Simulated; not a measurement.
Species: U4+. Configuration: [Rn] 5f2. Method: Dirac Kohn-Sham, BLYP, spin-unpolarised, spherical densities, point nucleus; open shells fill j = l - 1/2 first; computed with a radial shooting solver on a logarithmic mesh with Libxc functionals.

Normalised radial functions P(r) = r R(r) (large component), r in bohr:

```
   r/bohr * 6p1/2 (the largest magnitude, 0.948, reaches the edge; | marks zero)
 0.001763                             |*
 0.002352                             |*
 0.003162                             |*
 0.004251                             |*
 0.005715                             | *
 0.007623                             | *
  0.01025                             |  *
  0.01378                             |   *
  0.01838                             |    *
  0.02471                             |    *
  0.03322                             |   *
  0.04431                             | *
  0.05957                           * |
  0.08009                       *     |
   0.1077                      *      |
   0.1436                           * |
   0.1931                             |     *
   0.2596                             |         *
   0.3462                             | *
   0.4655                  *          |
   0.6259                *            |
   0.8347                             | *
    1.122                             |                    *
    1.509                             |                          *
    2.029                             |                  *
    2.706                             |       *
    3.638                             | *
    4.891                             *
```

6p1/2: eigenvalue -65.142 eV, 4 radial nodes at r = 0.0523, 0.155, 0.360, 0.817 bohr, <r> = 1.59 bohr, 90 % of the charge inside 2.27 bohr.

The run behind this needed 0.27 s on one thread (processor not recorded).
